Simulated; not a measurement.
Cm22+, 74 electrons, occupied as [Xe] 4f14 5d6.

Calculated with a radial shooting solver on a logarithmic mesh with Libxc functionals: scalar-relativistic Kohn-Sham, SCAN, spin-polarised, spherical densities, finite nucleus; open shells are filled with parallel spins first (spin-orbit coupling, left out, can overturn this in heavy ions); meta-GGA in the generalised Kohn-Sham scheme; Fermi nuclear charge, rms radius 5.8153 fm.

Energy parts (eV):
| part | energy |
|---|---|
| total | -844466.60 |
| kinetic | 1011462.79 |
| electron-nucleus | -2115755.98 |
| Hartree | 273198.26 |
| exchange-correlation | -13371.66 |

Orbitals (lengths in bohr, moments of r in powers of bohr; r(90%) holds 90 % of the orbital's charge):
orbital	occ.	eigenvalue (eV)	r(90%)
1s up	1	-129351.3	0.0238
1s down	1	-129351.2	0.0238
2s up	1	-25045.41	0.0841
2s down	1	-25044.57	0.0841
2p up	3	-20583.46	0.0829
2p down	3	-20582.56	0.0829
3s up	1	-6807.135	0.204
3s down	1	-6806.709	0.204
3p up	3	-5576.088	0.215
3p down	3	-5575.546	0.215
3d up	5	-4573.359	0.203
3d down	5	-4572.461	0.203
4s up	1	-2154.609	0.425
4s down	1	-2153.134	0.425
4p up	3	-1750.190	0.464
4p down	3	-1748.904	0.464
4d up	5	-1365.845	0.491
4d down	5	-1364.282	0.491
4f up	7	-970.0682	0.497
4f down	7	-968.3746	0.496
5s up	1	-853.5329	0.836
5s down	1	-846.1515	0.834
5p up	3	-718.4118	0.924
5p down	3	-710.3787	0.923
5d up	5	-577.1584	1.03
5d down	1	-569.1492	1.03

The highest occupied level is 5d down at -569.15 eV. The density falls to 0.001 e/bohr^3 at r = 1.68 bohr.

Cost: the calculation behind this needed 0.27 s (wall time) on one thread (processor not recorded).
